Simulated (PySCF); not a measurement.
4,4-difluoro-1,3-dioxolane (C3H4F2O2), SMILES FC1(F)COCO1.

Coordinates come from a PBE0-D3(BJ)/def2-SVP optimisation. One conformer was computed; it need not be the lowest.

Two levels are set side by side: PBE/def2-TZVP (PySCF) and CAM-B3LYP/def2-TZVP (PySCF). Same geometry, gas phase. Differences are taken from unrounded values.

| quantity | PBE |
|---|---|
| orbital gap (eV) | 7.26 |
| highest occupied level (eV) | -6.79 |
| lowest empty level (eV) | 0.47 |
| dipole moment (D) | 1.99 |
| mean polarisability (bohr³) | 43.4 |

Q: These are the PBE values. What does CAM-B3LYP give? (Estimate from the structure and the level; the computed values follow.)

A: 
```json
[
 {"quantity": "orbital gap (eV)", "CAM-B3LYP": "12.01", "PBE minus CAM-B3LYP": "-4.76"},
 {"quantity": "highest occupied level (eV)", "CAM-B3LYP": "-9.94", "PBE minus CAM-B3LYP": "3.15"},
 {"quantity": "lowest empty level (eV)", "CAM-B3LYP": "2.08", "PBE minus CAM-B3LYP": "-1.61"},
 {"quantity": "dipole moment (D)", "CAM-B3LYP": "2.21", "PBE minus CAM-B3LYP": "-0.22"},
 {"quantity": "mean polarisability (bohr³)", "CAM-B3LYP": "41.3", "PBE minus CAM-B3LYP": "2.1"}
]
```

PBE's occupied levels lie high since its potential decays too fast outside the molecule; exact exchange lowers them and widens the gap. Loosely held outer electrons make PBE densities more polarisable. Differences between two approximate levels are no errors against the true value.

Rough cost on one machine, each run with all the roots and properties that it gave: CAM-B3LYP against PBE within a factor of 2.
